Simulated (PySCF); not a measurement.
Geometry:
| atom | x (Å) | y (Å) | z (Å) |
| --- | --- | --- | --- |
| In1 | 1.614 | 0.199 | 0.477 |
| Cl2 | 2.310 | 2.278 | 1.234 |
| Cl3 | 2.919 | -1.696 | 0.185 |
| N4 | -0.327 | -0.419 | 1.344 |
| C5 | -0.645 | -0.669 | 2.495 |
| S6 | -1.053 | -0.987 | 3.966 |
| In7 | -1.520 | -0.468 | -0.521 |
| Cl8 | -3.210 | 1.118 | -0.491 |
| Cl9 | -1.656 | -2.658 | -1.278 |
| N10 | 0.330 | 0.446 | -1.300 |
| C11 | 0.542 | 1.019 | -2.357 |
| S12 | 0.812 | 1.754 | -3.704 |

Geometry: PBE0-D3(BJ)/def2-SVP; GIAO shifts from PySCF 2.14.0 with density-fitted response routines, gas phase, scalar relativity only through the core potential, averaged over equivalent atoms.

At PBE0/pcSseg-1 (def2-TZVP on In) (312 basis functions, 2.8 min wall time on 1 thread of an Arm Neoverse V1, shared host):
| atoms | δ (ppm) |
| --- | --- |
| Cl2/Cl3/Cl8/Cl9 | -8.2 |
| N4/N10 | 144.4 |
| C5/C11 | 174.0 |
| S6/S12 | -162.0 |

Chemical shifts δ = σref − σ; ³⁵Cl (σ = 943.27 ppm) against HCl; NH3 for ¹⁵N (σ = 265.67 ppm); TMS for ¹³C (σ = 184.41 ppm); CS2 for ³³S (σ = 495.66 ppm), all at this level.

Question: Predict the values at B3LYP/pcSseg-1 (def2-TZVP on In) on the same geometry.

Answer: 
```csv
atoms,δ at B3LYP/pcSseg-1 (def2-TZVP on In),change
Cl2/Cl3/Cl8/Cl9,6.5,+14.7
N4/N10,149.9,+5.5
C5/C11,174.4,+0.4
S6/S12,-159.7,+2.3
```

Shifts are taken against calculated references (same method and geometry level): ³⁵Cl (σ = 930.46 ppm) vs HCl; ¹⁵N (σ = 263.54 ppm) against NH3; ¹³C (σ = 179.24 ppm) against TMS; CS2 for ³³S (σ = 485.41 ppm).

The largest change is at Cl2/Cl3/Cl8/Cl9 (chlorine bonded to In). Cost: 312 basis functions, 2.3 min wall time on 1 thread of an Arm Neoverse V1, shared host.

In is described by an effective core potential, so it has no shielding of its own here; spin–orbit effects on the atoms bonded to it, which can be large, are absent, and the values of these neighbours are rough. Experimental scales use liquid or dissolved standards, which lie at an offset from isolated NH3 (liquid NH3: subtract about 20 ppm).
